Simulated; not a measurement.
Consider the formal exchange of groups at a Zn–N bond: `[NH2][Zn][CH2]C=O` + CH₄ → `[CH3][Zn][CH2]C=O` + NH₃.

Gas-phase electronic energies from the program, PBE0-D4/def2-TZVP geometries. CCSD(T)/CBS adds triple-zeta CCSD(T) − MP2 to the extrapolated MP2 energy (def2 sets, frozen cores). This one scheme is used for every species. DFT in def2-TZVPP. B3LYP here is the variant with VWN-RPA as its local correlation; programs differ in this. Scalar relativity is left out up to krypton. One conformer a species, not always the lowest.

```
             level  ΔE (kcal/mol)  difference from CCSD(T)/CBS
            PBE-D4            7.5                         -1.1
         r2SCAN-D4            8.5                         -0.1
           PBE0-D4            7.5                         -1.1
          B3LYP-D4            8.6                          0.0
           ωB97X-V            8.7                          0.1
           ωB97M-V            7.9                         -0.7
            B2PLYP            9.0                          0.4
               PBE            7.5                         -1.1
            r2SCAN            8.5                         -0.1
              PBE0            7.5                         -1.1
             B3LYP            8.6                          0.0
     HF/def2-TZVPP            9.8                          1.2
    MP2/def2-TZVPP            8.8                          0.2
SCS-MP2/def2-TZVPP            9.3                          0.7
   CCSD/def2-TZVPP            8.6                          0.0
CCSD(T)/def2-TZVPP            8.5                         -0.1
     HF/def2-QZVPP           10.1                          1.5
    MP2/def2-QZVPP            9.0                          0.4
SCS-MP2/def2-QZVPP            9.4                          0.8
      HF/CBS(def2)           10.1                          1.5
     MP2/CBS(def2)            8.9                          0.3
    CCSD/CBS(def2)            8.7                          0.1
       CCSD(T)/CBS            8.6                            0
```

Largest T1 diagnostic among the species: 0.016.

In def2-TZVPP, CCSD(T) changes the Hartree–Fock value by −1.3 kcal/mol (the triples alone add −0.1 kcal/mol) and MP2 changes it by −1.0 kcal/mol.

CCSD(T)/CBS has its own doubt, a few kJ/mol, so smaller differences from it don't rank the levels.

Wall-clock times of runs on species here (4 to 11 atoms): CCSD(T)/def2-TZVPP single point (2 runs), 0.55 to 1.6 s each on 2 threads; B3LYP-D4/def2-TZVPP single point (4 runs), 0.4 to 4.3 s each on 2 to 4 threads, plus one NVIDIA H100 GPU for one of the runs; wB97X-V/def2-TZVPP single point (4 runs), 0.75 to 6.5 s each on 2 to 4 threads, plus one NVIDIA H100 GPU for one of the runs; PBE0-D4/def2-TZVP relaxation (4 runs), 0.85 to 46 s each on 2 to 4 threads, plus one NVIDIA H100 GPU for one of the runs. They ran on AMD EPYC 7B13 or AMD EPYC 7R13 (where recorded). Some hosts and some GPUs were shared with other jobs. The program was a development build.
